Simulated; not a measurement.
Program: an electronic-structure code.

input.yaml

```yaml
crystal:
  lattice:
    - [5.048742, 0.0, 0.0]
    - [0.0, 5.048742, 0.0]
    - [0.0, 0.0, 16.800934]
  atoms:
    - { symbol: H, position: [0.4277868, 0.0, 0.0595205] }
    - { symbol: H, position: [0.0722132, 0.0, 0.0595205] }
    - { symbol: H, position: [0.9277868, 0.0, 0.0595205] }
    - { symbol: H, position: [0.5722132, 0.0, 0.0595205] }
    - { symbol: H, position: [0.4277868, 0.5, 0.0595205] }
    - { symbol: H, position: [0.0722132, 0.5, 0.0595205] }
    - { symbol: H, position: [0.9277868, 0.5, 0.0595205] }
    - { symbol: H, position: [0.5722132, 0.5, 0.0595205] }
    - { symbol: C, position: [0.25, 0.0, 0.0972982] }
    - { symbol: C, position: [0.75, 0.0, 0.0972982] }
    - { symbol: C, position: [0.25, 0.5, 0.0972982] }
    - { symbol: C, position: [0.75, 0.5, 0.0972982] }
    - { symbol: C, position: [0.25, 0.25, 0.1504202] }
    - { symbol: C, position: [0.75, 0.25, 0.1504202] }
    - { symbol: C, position: [0.25, 0.75, 0.1504202] }
    - { symbol: C, position: [0.75, 0.75, 0.1504202] }
    - { symbol: C, position: [-1.213e-05, 0.25019744, 0.19932223] }
    - { symbol: C, position: [0.50002579, 0.25019547, 0.19931417] }
    - { symbol: C, position: [-4.612e-05, 0.74996372, 0.20785283] }
    - { symbol: C, position: [0.50005234, 0.7499613, 0.20784842] }
    - { symbol: C, position: [0.0013352, 0.01298671, 0.25818925] }
    - { symbol: C, position: [0.49865638, 0.01299646, 0.25818394] }
    - { symbol: C, position: [-0.00140754, 0.48696363, 0.25811166] }
    - { symbol: C, position: [0.50145709, 0.4869521, 0.25809775] }
    - { symbol: C, position: [0.24999898, 0.09358393, 0.30004617] }
    - { symbol: C, position: [0.75000583, 0.09480139, 0.30609841] }
    - { symbol: C, position: [0.25002732, 0.40605557, 0.30599542] }
    - { symbol: C, position: [0.75002359, 0.40728043, 0.30050727] }
    - { symbol: Cl, position: [0.75005711, -0.02372066, 0.40667383] }
    - { symbol: Cl, position: [0.25010192, 0.5215917, 0.40635964] }
    - { symbol: Cl, position: [0.75354738, 0.49515489, 0.56771494] }
    - { symbol: H, position: [0.75039176, 0.35523158, 0.50279065] }
basis:
  ecutwfc: 420.0
kpoints:
  mp_grid: { grid: [2, 2, 1] }
hamiltonian:
  xc: pbe
  dispersion: d3bj
  pseudopotentials: { kind: paw, paw: { folder: soft_1 } }
scf:
  occupations: { method: gaussian, width: 0.02 }
  lower_state_search: "off"
  max_iter: 68
neb:
  images: 7
  f_tol: 0.05
  initial_path: idpp
  max_iterations: 8
  constraints: [{ sites: [0, 1, 2, 3, 4, 5, 6, 7, 8, 9, 10, 11, 12, 13, 14, 15] }]
  final_atoms:
    - { symbol: H, position: [1.50787051, 0.48251717, 0.49530793] }
    - { symbol: Cl, position: [0.8574321, 0.50304724, 0.40611639] }
    - { symbol: Cl, position: [0.34562895, 0.52473569, 0.55442943] }
    - { symbol: Cl, position: [0.64765843, -0.00010812, 0.40691791] }
    - { symbol: C, position: [0.7597855, 0.41073816, 0.30736302] }
    - { symbol: C, position: [0.25057379, 0.38736379, 0.29766979] }
    - { symbol: C, position: [0.73996976, 0.08945313, 0.30770897] }
    - { symbol: C, position: [0.24945803, 0.1128624, 0.29763088] }
    - { symbol: C, position: [0.50392216, 0.48870464, 0.26030831] }
    - { symbol: C, position: [0.00012318, 0.48069395, 0.25656393] }
    - { symbol: C, position: [0.50000596, 0.01934417, 0.25673748] }
    - { symbol: C, position: [-0.00398576, 0.01146755, 0.26037534] }
    - { symbol: C, position: [0.50030687, 0.7520881, 0.2084974] }
    - { symbol: C, position: [-0.00030125, 0.7480019, 0.20846686] }
    - { symbol: C, position: [0.50563751, 0.25296675, 0.19897496] }
    - { symbol: C, position: [-0.00562123, 0.24695029, 0.19895568] }
    - { symbol: C, position: [0.75000006, 0.75000006, 0.15042021] }
    - { symbol: C, position: [0.25000002, 0.75000006, 0.15042021] }
    - { symbol: C, position: [0.75000006, 0.25000002, 0.15042021] }
    - { symbol: C, position: [0.25000002, 0.25000002, 0.15042021] }
    - { symbol: C, position: [0.75000006, 0.50000004, 0.09729816] }
    - { symbol: C, position: [0.25000002, 0.50000004, 0.09729816] }
    - { symbol: C, position: [0.75000006, 0.0, 0.09729816] }
    - { symbol: C, position: [0.25000002, 0.0, 0.09729816] }
    - { symbol: H, position: [0.5722132, 0.50000004, 0.0595205] }
    - { symbol: H, position: [0.92778692, 0.50000004, 0.0595205] }
    - { symbol: H, position: [0.07221316, 0.50000004, 0.0595205] }
    - { symbol: H, position: [0.42778688, 0.50000004, 0.0595205] }
    - { symbol: H, position: [0.5722132, 0.0, 0.0595205] }
    - { symbol: H, position: [0.92778692, 0.0, 0.0595205] }
    - { symbol: H, position: [0.07221316, 0.0, 0.0595205] }
    - { symbol: H, position: [0.42778688, 0.0, 0.0595205] }
  order_check: true
```

Run as:

```bash
$ dft run input.yaml --threads 1 --pin off --max-ram 3072MiB --backend cpu --events-out ev --progress --plain --runs-dir out
```

Task: Does this input run?

Result: The program refused the input.

```
Error: 41 input errors — fix all and re-run
  1. invalid value for `neb.final_atoms`: atom 0 component x is constrained but differs between the endpoints (Δ = 5.453e0 Å) — what is held must be identical in both
  2. invalid value for `neb.final_atoms`: atom 0 component y is constrained but differs between the endpoints (Δ = 2.436e0 Å) — what is held must be identical in both
  3. invalid value for `neb.final_atoms`: atom 0 component z is constrained but differs between the endpoints (Δ = 7.322e0 Å) — what is held must be identical in both
  4. invalid value for `neb.final_atoms`: atom 1 is Cl but atom 1 of crystal.atoms is H — the final endpoint must list the same atoms in the same order
  5. invalid value for `neb.final_atoms`: atom 2 is Cl but atom 2 of crystal.atoms is H — the final endpoint must list the same atoms in the same order
  6. invalid value for `neb.final_atoms`: atom 3 is Cl but atom 3 of crystal.atoms is H — the final endpoint must list the same atoms in the same order
  7. invalid value for `neb.final_atoms`: atom 4 is C but atom 4 of crystal.atoms is H — the final endpoint must list the same atoms in the same order
[...]
 39. invalid value for `neb.final_atoms`: atom 28 is H but atom 28 of crystal.atoms is Cl — the final endpoint must list the same atoms in the same order
 40. invalid value for `neb.final_atoms`: atom 29 is H but atom 29 of crystal.atoms is Cl — the final endpoint must list the same atoms in the same order
 41. invalid value for `neb.final_atoms`: atom 30 is H but atom 30 of crystal.atoms is Cl — the final endpoint must list the same atoms in the same order
```

Time and hardware: the PBE-D3(BJ) path search behind this (32 atoms in its input) lasted 0.02 s of wall time on one thread of Arm Neoverse V2. The host was shared, and the program was a development build.
